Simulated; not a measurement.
`CC[N](C)[AlH2]` + H₂ → `C[N](C)[AlH2]` + CH₄ at 600 K and 1 bar (hydrogenolysis of a C–C bond).

Gas-phase electronic energies from the program, PBE0-D4/def2-TZVP geometries. CBS: MP2 limit from def2 TZ/QZ plus the TZ coupled-cluster correction, frozen cores. This one scheme is used for every species. Each species was taken in one conformer, which may not be the lowest.

```
         species  CCSD(T)/CBS energy (Eh)  H − E (kJ/mol)  S (J/(mol·K))
`CC[N](C)[AlH2]`               -416.90182           398.1          457.6
              H₂                 -1.17544            43.9          150.8
 `C[N](C)[AlH2]`               -377.63984           310.8          403.1
             CH₄                -40.46206           140.4          215.7
```

H − E and S are ideal-gas, rigid-rotor, harmonic terms from PBE0-D4/def2-TZVP, for one conformer and one mirror image of each species. For small species the MP2-based limit differs from directly extrapolated CCSD(T) by up to some mEh (0.8 for H₂); such offsets cancel only in part. 1 Eh = 2625.50 kJ/mol, R = 8.31446 J/(mol·K).

Question: By hand: ΔE, ΔH, ΔS and ΔG.

Answer: ΔE = (-377.63984) + (-40.46206) − (-416.90182) − (-1.17544) = -0.02464 Eh = -64.7 kJ/mol. Δ(H − E) = 310.8 + 140.4 − 398.1 − 43.9 = 9.2, so ΔH = -55.5 kJ/mol. ΔS = 403.1 + 215.7 − 457.6 − 150.8 = 10.4 J/(mol·K). ΔG = -55.5 − 600 × (10.4)/1000 = -61.7 kJ/mol.

Question: By hand: the equilibrium constant, and the temperature at which ΔG would vanish if ΔH and ΔS stayed fixed.

Answer: log₁₀ K = −ΔG/(RT ln 10) = 5.4. ΔH and −TΔS have one sign here, so there is no such temperature.

The number of gas molecules stays the same, so ΔS is small and ΔH decides. A doubt of 5 kJ/mol in ΔE shifts log₁₀ K by 0.4 here. Other conformers and mirror images would add mixing entropy, several J/(mol·K) or more a flexible species. These are equilibria of isolated gas molecules and say nothing of rates. Largest T1 diagnostic: 0.012 (customary marks: 0.02 for closed shells, 0.045 for open ones).

ΔS is within the doubt of such terms, so its sign, and with it that verdict, could turn.

Wall-clock times of runs on species here (2 to 15 atoms): PBE0-D4/def2-TZVP relaxation (4 runs), 0.15 to 35 s each; PBE0-D4/def2-TZVP vibrational analysis (4 runs), 0.15 s to 5.2 min each. They ran on 2 to 4 threads (processor not recorded). The program was a development build.
